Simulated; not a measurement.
`[NH2][Zn][Br]` + HBr → `[Br][Zn][Br]` + NH₃ at 500 K and 1 bar (ligand exchange at a Zn–N bond).

Computed with an electronic-structure code on PBE0-D4/def2-TZVP structures; ΔE is electronic, products minus reactants. CCSD(T)/CBS adds triple-zeta CCSD(T) − MP2 to the extrapolated MP2 energy (def2 sets, frozen cores). This one scheme is used for every species. For Br outer-core shells are correlated without core-valence functions, which leaves a few kJ/mol of doubt a bond. Scalar relativity is left out up to krypton. Each species was taken in one conformer, which may not be the lowest.

```
        species  CCSD(T)/CBS energy (Eh)  H − E (kJ/mol)  S (J/(mol·K))
`[NH2][Zn][Br]`              -4407.67573            98.0          346.2
            HBr              -2573.91920            30.5          213.7
 `[Br][Zn][Br]`              -6925.13790            31.8          331.3
            NH₃                -56.50880           108.2          211.8
```

H − E and S are ideal-gas, rigid-rotor, harmonic terms from PBE0-D4/def2-TZVP, for one conformer and one mirror image of each species. 1 Eh = 2625.50 kJ/mol, R = 8.31446 J/(mol·K).

Q: By hand: ΔE, ΔH, ΔS and ΔG.

A: ΔE = (-6925.13790) + (-56.50880) − (-4407.67573) − (-2573.91920) = -0.05177 Eh = -135.9 kJ/mol. Δ(H − E) = 31.8 + 108.2 − 98.0 − 30.5 = 11.5, so ΔH = -124.4 kJ/mol. ΔS = 331.3 + 211.8 − 346.2 − 213.7 = -16.8 J/(mol·K). ΔG = -124.4 − 500 × (-16.8)/1000 = -116.0 kJ/mol.

Q: By hand: the equilibrium constant, and the temperature at which ΔG would vanish if ΔH and ΔS stayed fixed.

A: log₁₀ K = −ΔG/(RT ln 10) = 12.1. ΔG = 0 at ΔH/ΔS = 7405 K, far beyond where these terms or the molecules hold.

ΔH outweighs TΔS. A doubt of 5 kJ/mol in ΔE shifts log₁₀ K by 0.5 here. Other conformers and mirror images would add mixing entropy, several J/(mol·K) or more a flexible species. These are equilibria of isolated gas molecules and say nothing of rates. Largest T1 diagnostic: 0.012 (customary marks: 0.02 for closed shells, 0.045 for open ones).

Wall-clock times of runs on species here (2 to 5 atoms): PBE0-D4/def2-TZVP relaxation (4 runs), 2.4 to 26 s each; PBE0-D4/def2-TZVP vibrational analysis (4 runs), 3.5 to 88 s each. They ran on 2 threads of AMD EPYC 7R13 (where recorded). Some hosts were shared with other jobs. The program was a development build.
